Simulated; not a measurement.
All-electron atom: Sg+ in [Rn] 5f14 6d3 7s1.5 6f0.5 (fractional occupations, a model configuration).

All-electron calculation, Dirac Kohn-Sham, PBE, spin-unpolarised, spherical densities, point nucleus; open shells fill j = l - 1/2 first. Program: a radial shooting solver on a logarithmic mesh with Libxc functionals.

Energy parts (eV):
| part | energy |
|---|---|
| total | -1110981.13 |
| kinetic | 1519832.33 |
| electron-nucleus | -3015622.04 |
| Hartree | 401951.72 |
| exchange-correlation | -17143.13 |

Orbitals (lengths in bohr, moments of r in powers of bohr; r(90%) holds 90 % of the orbital's charge):
\begin{tabular}{lrrrrrrr}
orbital & occ. & eigenvalue (eV) & r(90%) & <r^4> & <1/r> & <r> & small-component weight \\ \hline
1s1/2 & 2 & -165951.6 & 0.0204 & 8.679e-08 & 165.8 & 0.01081 & 1.81e-01 \\
2s1/2 & 2 & -32846.72 & 0.0715 & 0.00001085 & 43.44 & 0.04451 & 4.39e-02 \\
2p1/2 & 2 & -31772.33 & 0.0610 & 5.907e-06 & 43.14 & 0.03519 & 4.41e-02 \\
2p3/2 & 4 & -23775.87 & 0.0775 & 0.00001510 & 26.91 & 0.04757 & 3.45e-02 \\
3s1/2 & 2 & -8659.231 & 0.174 & 0.0003885 & 15.37 & 0.1172 & 1.53e-02 \\
3p1/2 & 2 & -8179.534 & 0.167 & 0.0003211 & 15.21 & 0.1092 & 1.53e-02 \\
3p3/2 & 4 & -6269.658 & 0.197 & 0.0006324 & 10.88 & 0.1313 & 1.25e-02 \\
3d3/2 & 4 & -5571.505 & 0.175 & 0.0003854 & 10.78 & 0.1122 & 1.24e-02 \\
3d5/2 & 6 & -5224.796 & 0.183 & 0.0004608 & 10.07 & 0.1184 & 1.17e-02 \\
4s1/2 & 2 & -2396.107 & 0.361 & 0.007416 & 6.554 & 0.2521 & 5.86e-03 \\
4p1/2 & 2 & -2173.134 & 0.361 & 0.007309 & 6.416 & 0.2487 & 5.75e-03 \\
4p3/2 & 4 & -1641.291 & 0.418 & 0.01318 & 4.943 & 0.2898 & 4.66e-03 \\
4d3/2 & 4 & -1307.613 & 0.417 & 0.01280 & 4.773 & 0.2821 & 4.44e-03 \\
4d5/2 & 6 & -1217.353 & 0.432 & 0.01483 & 4.521 & 0.2934 & 4.20e-03 \\
4f5/2 & 6 & -778.0690 & 0.418 & 0.01285 & 4.297 & 0.2738 & 3.85e-03 \\
4f7/2 & 8 & -752.1712 & 0.426 & 0.01378 & 4.203 & 0.2791 & 3.76e-03 \\
5s1/2 & 2 & -589.2061 & 0.712 & 0.1139 & 2.998 & 0.5054 & 2.13e-03 \\
5p1/2 & 2 & -494.5449 & 0.735 & 0.1286 & 2.875 & 0.5179 & 2.01e-03 \\
5p3/2 & 4 & -349.6245 & 0.854 & 0.2345 & 2.304 & 0.6019 & 1.58e-03 \\
5d3/2 & 4 & -215.6572 & 0.936 & 0.3353 & 2.090 & 0.6471 & 1.35e-03 \\
5d5/2 & 6 & -194.6940 & 0.976 & 0.3958 & 1.986 & 0.6742 & 1.26e-03 \\
6s1/2 & 2 & -101.6858 & 1.53 & 2.423 & 1.274 & 1.081 & 5.58e-04 \\
6p1/2 & 2 & -71.3063 & 1.69 & 3.604 & 1.148 & 1.181 & 4.64e-04 \\
6p3/2 & 4 & -46.0894 & 2.08 & 8.108 & 0.9020 & 1.439 & 3.11e-04 \\
5f5/2 & 6 & -42.3837 & 1.32 & 1.379 & 1.541 & 0.8529 & 8.00e-04 \\
5f7/2 & 8 & -38.6880 & 1.36 & 1.568 & 1.497 & 0.8769 & 7.63e-04 \\
7s1/2 & 1.5 & -16.1516 & 3.95 & 105.0 & 0.4626 & 2.744 & 8.42e-05 \\
6d3/2 & 3 & -14.8865 & 3.12 & 41.31 & 0.6239 & 2.053 & 1.46e-04 \\
6d5/2 & 0 & -13.2633 & 3.35 & 54.40 & 0.5807 & 2.195 & 1.27e-04 \\
6f5/2 & 0.5 & -2.0605 & 14.2 & 16700 & 0.1186 & 9.732 & 3.42e-06 \\
6f7/2 & 0 & -2.0584 & 14.2 & 16790 & 0.1182 & 9.752 & 3.43e-06 \\
\end{tabular}

The highest occupied level is 6f5/2 at -2.061 eV. The configuration is held as typed, so some empty levels lie below it. Summed over all electrons, <r^2> = 118.9 bohr^2, which gives a Langevin (diamagnetic) susceptibility term of -94.2 x 10^-6 cm^3/mol. The density falls to 0.001 e/bohr^3 at r = 4.30 bohr.

Run time: the run behind this took 0.36 s of wall time on one thread (processor not recorded).
